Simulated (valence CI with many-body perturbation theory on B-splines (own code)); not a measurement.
# E1 line list for Bh²⁵⁺

Calculated by valence CI with perturbative core correlation (CI+MBPT): four valence electrons over a frozen Dirac-Fock core [Xe] 4f14 5d10, a basis of 7 s, 7 p, 7 d, 7 f, 4 g, 2 h functions for each j, with the one-electron correlation potential Σ1, the two-electron term Σ2, the three-electron term Σ3, Breit, model QED; selected CI, second order for the rest, scaled by the run's own slope (own B-spline code, finite nucleus).

No measured levels were compared; by estimate terms of the open shell hold to a few per cent of their energy, and close levels can change places; configurations with another count of f electrons can be misplaced by thousands of cm⁻¹. The start configuration was taken from a lighter ion of the sequence.

Lines 151 to 200 of 537 in falling wavelength, among levels below 301950 cm⁻¹, chosen from the strongest by gf and those to the six lowest levels. Wavelengths and rates use the calculated energies, so an error of 2000 cm⁻¹ moves a line at 1323 Å by 2.6 % and its rate by three times that or more. Electric multipoles are in the length gauge, E1 and E2 with the static RPA response of the core. Weak lines are less certain than strong ones. Lines between different terms over intervals too small for the method are left out, as are lines whose strength nearly cancels. Where a level lies close to another of its J and parity, the split of strength between their lines is uncertain. The highest levels of a list are the least certain.

Levels are named by their leading jj configuration (3d3/2^4 stands for four electrons in 3d with j = 3/2), which in mixed levels can hold well under half, so a name can repeat and another be missing. Letters in brackets count levels of one name in rising energy.

| λ vac (Å) | Upper | Lower | A (s⁻¹) | S (a.u.) with core polarisation | S without |
| --- | --- | --- | --- | --- | --- |
| 1323 | (5f7/2^3 6s) J=7 | (5f7/2^2 6s^2) J=6 | 1.94e+04 | 3.32e-04 | 4.86e-04 |
| 1312 | (5f5/2 5f7/2^3) J=3 [d] | (5f7/2^3 6s) J=3 [a] | 4.51e+04 | 3.52e-04 | 5.21e-04 |
| 1311 | (5f5/2 5f7/2^3) J=5 [b] | (5f5/2 5f7/2^2 6s) J=4 [e] | 3.63e+04 | 4.44e-04 | 6.51e-04 |
| 1306 | (5f5/2 5f7/2^3) J=2 [c] | (5f7/2^3 6s) J=1 | 1.53e+05 | 8.43e-04 | 1.25e-03 |
| 1299 | (5f5/2^3 5f7/2) J=1 [a] | (5f5/2^3 6s) J=2 [a] | 9.74e+03 | 3.16e-05 | 4.75e-05 |
| 1294 | (5f5/2^2 5f7/2^2) J=7 [c] | (5f5/2 5f7/2^2 6s) J=7 [b] | 2.39e+04 | 3.84e-04 | 5.65e-04 |
| 1293 | (5f5/2 5f7/2^2 6s) J=4 [g] | (5f7/2^2 6s^2) J=4 | 2.77e+04 | 2.67e-04 | 4.02e-04 |
| 1293 | (5f5/2^2 5f7/2 6s) J=5 [b] | (5f5/2^2 6s^2) J=4 | 3.62e+03 | 4.24e-05 | 6.10e-05 |
| 1293 | (5f5/2 5f7/2^2 6s) J=7 [c] | (5f5/2 5f7/2 6s^2) J=6 | 1.12e+05 | 1.79e-03 | 2.64e-03 |
| 1292 | (5f5/2^2 5f7/2^2) J=3 [f] | (5f5/2 5f7/2^2 6s) J=3 [b] | 5.31e+04 | 3.96e-04 | 5.86e-04 |
| 1280 | (5f5/2^2 5f7/2^2) J=5 [f] | (5f5/2 5f7/2^2 6s) J=6 [c] | 8.96e+04 | 1.02e-03 | 1.51e-03 |
| 1272 | (5f5/2^2 5f7/2^2) J=1 [b] | (5f5/2 5f7/2^2 6s) J=2 [c] | 1.18e+05 | 3.61e-04 | 5.32e-04 |
| 1271 | (5f7/2^4) J=8 | (5f7/2^3 6s) J=7 | 4.58e+04 | 7.88e-04 | 1.14e-03 |
| 1267 | (5f5/2^2 5f7/2^2) J=6 [e] | (5f5/2 5f7/2^2 6s) J=6 [c] | 2.81e+04 | 3.66e-04 | 5.51e-04 |
| 1266 | (5f5/2 5f7/2^3) J=5 [d] | (5f7/2^3 6s) J=4 [a] | 5.13e+04 | 5.65e-04 | 8.36e-04 |
| 1261 | (5f5/2 5f7/2^3) J=7 [b] | (5f5/2 5f7/2^2 6s) J=6 [d] | 4.69e+04 | 6.97e-04 | 1.03e-03 |
| 1255 | (5f5/2 5f7/2^3) J=5 [c] | (5f5/2 5f7/2^2 6s) J=5 [e] | 2.32e+04 | 2.49e-04 | 3.75e-04 |
| 1248 | (5f5/2 5f7/2^3) J=2 [c] | (5f7/2^3 6s) J=2 | 1.33e+05 | 6.39e-04 | 9.44e-04 |
| 1240 | (5f5/2^2 5f7/2^2) J=3 [a] | (5f5/2^2 5f7/2 6s) J=3 [b] | 6.32e+04 | 4.16e-04 | 6.14e-04 |
| 1232 | (5f5/2^2 5f7/2^2) J=8 [b] | (5f5/2^2 5f7/2 6s) J=7 [b] | 4.31e+04 | 6.77e-04 | 9.98e-04 |
| 1226 | (5f5/2^2 5f7/2 6s) J=3 [c] | (5f5/2^2 6s^2) J=2 | 2.43e+04 | 1.55e-04 | 2.27e-04 |
| 1222 | (5f5/2 5f7/2^2 6s) J=5 [b] | (5f5/2 5f7/2 6s^2) J=4 | 4.91e+04 | 4.86e-04 | 7.22e-04 |
| 1217 | (5f5/2^2 5f7/2^2) J=3 [e] | (5f5/2 5f7/2^2 6s) J=4 [a] | 1.15e+05 | 7.16e-04 | 1.05e-03 |
| 1214 | (5f5/2^2 5f7/2^2) J=4 [f] | (5f5/2 5f7/2^2 6s) J=3 [b] | 3.24e+04 | 2.57e-04 | 3.78e-04 |
| 1214 | (5f5/2 5f7/2^3) J=5 [e] | (5f7/2^3 6s) J=5 [b] | 3.75e+04 | 3.64e-04 | 5.34e-04 |
| 1214 | (5f7/2^3 6s) J=6 | (5f7/2^2 6s^2) J=6 | 5.87e+04 | 6.74e-04 | 9.73e-04 |
| 1210 | (5f5/2 5f7/2^3) J=3 [b] | (5f5/2 5f7/2^2 6s) J=2 [d] | 1.01e+05 | 6.18e-04 | 9.09e-04 |
| 1204 | (5f5/2 5f7/2^3) J=5 [d] | (5f7/2^3 6s) J=6 | 3.60e+04 | 3.41e-04 | 5.01e-04 |
| 1200 | (5f5/2 5f7/2^3) J=8 [a] | (5f5/2 5f7/2^2 6s) J=8 [a] | 2.38e+04 | 3.45e-04 | 5.05e-04 |
| 1198 | (5f5/2^3 5f7/2) J=6 [b] | (5f5/2^2 5f7/2 6s) J=6 [b] | 2.79e+04 | 3.07e-04 | 4.49e-04 |
| 1197 | (5f5/2 5f7/2^3) J=3 [c] | (5f5/2 5f7/2^2 6s) J=4 [e] | 4.58e+04 | 2.72e-04 | 3.97e-04 |
| 1192 | (5f5/2^3 5f7/2) J=2 [a] | (5f5/2^3 6s) J=2 [a] | 1.73e+04 | 7.21e-05 | 1.07e-04 |
| 1188 | (5f5/2^2 5f7/2^2) J=3 [a] | (5f5/2^2 5f7/2 6s) J=4 [b] | 9.42e+04 | 5.46e-04 | 7.95e-04 |
| 1186 | (5f5/2 5f7/2^3) J=8 [b] | (5f7/2^3 6s) J=8 | 2.75e+05 | 3.85e-03 | 5.65e-03 |
| 1185 | (5f5/2^2 5f7/2^2) J=5 [f] | (5f5/2 5f7/2^2 6s) J=4 [c] | 5.72e+04 | 5.17e-04 | 7.60e-04 |
| 1183 | (5f5/2 5f7/2^3) J=2 [a] | (5f5/2 5f7/2^2 6s) J=1 [a] | 5.76e+04 | 2.35e-04 | 3.52e-04 |
| 1181 | (5f7/2^4) J=2 | (5f7/2^3 6s) J=2 | 9.25e+04 | 3.76e-04 | 5.63e-04 |
| 1178 | (5f5/2^3 5f7/2) J=4 [c] | (5f5/2^2 5f7/2 6s) J=5 [b] | 8.98e+04 | 6.52e-04 | 9.54e-04 |
| 1175 | (5f5/2 5f7/2^2 6s) J=6 [d] | (5f5/2 5f7/2 6s^2) J=6 | 3.27e+04 | 3.41e-04 | 4.81e-04 |
| 1164 | (5f5/2^3 5f7/2) J=3 [b] | (5f5/2^3 6s) J=2 [a] | 2.04e+04 | 1.11e-04 | 1.57e-04 |
| 1163 | (5f5/2^2 5f7/2 6s) J=4 [b] | (5f5/2^2 6s^2) J=4 | 2.63e+04 | 1.84e-04 | 2.76e-04 |
| 1162 | (5f5/2^2 5f7/2^2) J=3 [b] | (5f5/2^2 5f7/2 6s) J=4 [b] | 1.13e+05 | 6.09e-04 | 8.86e-04 |
| 1159 | (5f5/2 5f7/2^3) J=2 [c] | (5f5/2 5f7/2^2 6s) J=3 [e] | 7.88e+04 | 3.03e-04 | 4.40e-04 |
| 1153 | (5f5/2^2 5f7/2^2) J=5 [d] | (5f5/2^2 5f7/2 6s) J=4 [d] | 1.57e+05 | 1.31e-03 | 1.92e-03 |
| 1151 | (5f5/2^2 5f7/2^2) J=8 [c] | (5f5/2 5f7/2^2 6s) J=8 [a] | 5.71e+04 | 7.31e-04 | 1.07e-03 |
| 1145 | (5f5/2 5f7/2^3) J=4 [b] | (5f5/2 5f7/2^2 6s) J=4 [d] | 4.45e+04 | 2.97e-04 | 4.31e-04 |
| 1145 | (5f5/2 5f7/2^3) J=6 [b] | (5f5/2 5f7/2^2 6s) J=5 [d] | 3.47e+04 | 3.34e-04 | 4.91e-04 |
| 1138 | (5f5/2 5f7/2^3) J=3 [d] | (5f5/2 5f7/2^2 6s) J=3 [e] | 6.88e+04 | 3.51e-04 | 5.09e-04 |
| 1138 | (5f5/2^2 5f7/2^2) J=5 [f] | (5f5/2 5f7/2^2 6s) J=4 [b] | 5.27e+04 | 4.22e-04 | 6.21e-04 |
| 1133 | (5f5/2 5f7/2^3) J=10 | (5f5/2 5f7/2^2 6s) J=9 | 1.85e+04 | 2.79e-04 | 4.02e-04 |

The calculation behind this needed 8.8 min (wall time) on one thread of Intel Xeon at 2.3 GHz. The host was shared with other jobs, which can slow a run.
